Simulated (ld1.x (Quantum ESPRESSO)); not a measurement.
## Logarithmic derivatives: At (Z = 85), TM

```
Element                 : astatine
Generator               : ld1.x (Quantum ESPRESSO) 7.5
Type                    : norm-conserving Troullier–Martins (Kleinman–Bylander form)
Functional              : PBEsol
Relativity              : scalar-relativistic
Frozen core             : [Xe] 4f14
Valence charge          : 17
Reference configuration : 5d10 6s2 6p5
Partial waves           : 6s (bound): rc 1.70 bohr; 6p (bound): rc 1.65 bohr; 5d (bound): rc 1.20 bohr
Local potential         : the d channel
Core correction         : none
```

The phase is arctan(r·u′/u) with u = r·R(r), unwrapped; energies in Ry, scanned from -5 to 5 Ry. A pole is an energy at which the radial function vanishes at the test radius. The pseudo phase is shifted by a multiple of π to meet the all-electron one at the reference energy, and phase errors are pseudo minus all-electron; the curves can meet again beyond the range given. Levels narrower than the energy grid can be missing from the lists of poles.

| channel | radius (bohr) | reference energy (Ry) | poles, all-electron | poles, pseudo | unbroken range about the reference energy with phases within 0.05 rad | phase error 1 Ry above the reference energy (rad) |
| --- | --- | --- | --- | --- | --- | --- |
| s | 1.85 | -1.43 | 3.62 | 3.16 | the whole range | -0.003 |
| p | 1.85 | -0.49 | none | -1.58 | -1.2 to 0.3 | +0.071 |
| d | 1.85 | -2.91 | -2.20 | -2.20 | below 3.8 | -0.000 |

Note: ghost states, extra bound levels that the all-electron valence spectrum of the same l lacks: s at -105.1 eV, p at -22.1 eV. A true bound ghost makes a file unfit for plane-wave use.

Phases in the p channel:

```csv
E (Ry),all-electron,pseudo
-5.00,1.313,4.411
-4.48,1.292,4.388
-3.96,1.267,4.360
-3.44,1.237,4.325
-2.92,1.200,4.277
-2.40,1.151,4.207
-1.88,1.086,4.033
-1.36,0.992,1.087
-0.84,0.850,0.858
-0.32,0.617,0.619
0.20,0.237,0.272
0.72,-0.273,-0.178
1.24,-0.714,-0.596
1.76,-0.994,-0.888
2.28,-1.164,-1.075
2.80,-1.272,-1.198
3.32,-1.347,-1.283
3.84,-1.402,-1.345
4.36,-1.443,-1.393
4.88,-1.476,-1.430
```

Run time: the run behind this took 5.7 s of wall time on one thread (processor not recorded).
